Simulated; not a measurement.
Program: an electronic-structure code.

Input file:

```yaml
crystal:
  periodic: [false, false, false]
  atoms:
    - { symbol: C, position_ang: [-0.071771, 0.702084, -1.055763] }
    - { symbol: "N", position_ang: [0.312913, -0.423638, -0.216724] }
    - { symbol: Si, position_ang: [-0.055898, -0.67669, 1.410865] }
    - { symbol: S, position_ang: [-1.098608, 0.479442, 2.589389] }
    - { symbol: H, position_ang: [-0.658561, 0.367647, -1.913507] }
    - { symbol: H, position_ang: [-0.677355, 1.394989, -0.475588] }
    - { symbol: H, position_ang: [0.807078, 1.236828, -1.421513] }
    - { symbol: H, position_ang: [0.866043, -1.11664, -0.685093] }
    - { symbol: H, position_ang: [0.576149, -1.964022, 1.767925] }
basis:
  gaussian: { orbitals: cc-pVDZ }
hamiltonian:
  xc: hf
neb:
  order_check: false
  images: 7
  f_tol: 0.05
  max_iterations: 8
  max_displacement: 0.5
  optimiser: lbfgs
  final_atoms:
    - { symbol: C, position: [-0.04116937, 0.72641868, -1.04047374] }
    - { symbol: "N", position: [0.45060597, -0.31470321, -0.14963773] }
    - { symbol: Si, position: [-0.15724187, -0.75769338, 1.36112746] }
    - { symbol: S, position: [-1.68338894, 0.01472051, 2.30290173] }
    - { symbol: H, position: [-0.91029701, 1.20370483, -0.59331809] }
    - { symbol: H, position: [0.72099188, 1.48966192, -1.20990858] }
    - { symbol: H, position: [-0.33660099, 0.30860381, -2.00489817] }
    - { symbol: H, position: [1.24910343, -0.81118811, -0.4976578] }
    - { symbol: H, position: [0.70798691, -1.85952505, 1.83185591] }
  initial_path: idpp
```

Command:

```bash
$ dft run input.yaml --threads 1 --pin off --max-ram 2048MiB --backend cpu --events-out ev --progress --plain --runs-dir out
```

Q: What happens when this is run?

A: The input was rejected before any iteration.

```
Error: 9 input errors — fix all and re-run
  1. invalid value for `neb.final_atoms`: atom 0 takes position alone, and under basis.gaussian position_ang alone
  2. invalid value for `neb.final_atoms`: atom 1 takes position alone, and under basis.gaussian position_ang alone
  3. invalid value for `neb.final_atoms`: atom 2 takes position alone, and under basis.gaussian position_ang alone
  4. invalid value for `neb.final_atoms`: atom 3 takes position alone, and under basis.gaussian position_ang alone
  5. invalid value for `neb.final_atoms`: atom 4 takes position alone, and under basis.gaussian position_ang alone
  6. invalid value for `neb.final_atoms`: atom 5 takes position alone, and under basis.gaussian position_ang alone
  7. invalid value for `neb.final_atoms`: atom 6 takes position alone, and under basis.gaussian position_ang alone
  8. invalid value for `neb.final_atoms`: atom 7 takes position alone, and under basis.gaussian position_ang alone
  9. invalid value for `neb.final_atoms`: atom 8 takes position alone, and under basis.gaussian position_ang alone
```

Run time: the run behind this (9 atoms in its input) lasted 0.03 s of wall time on one thread of Arm Neoverse V1. The host was shared, and the program was a development build.
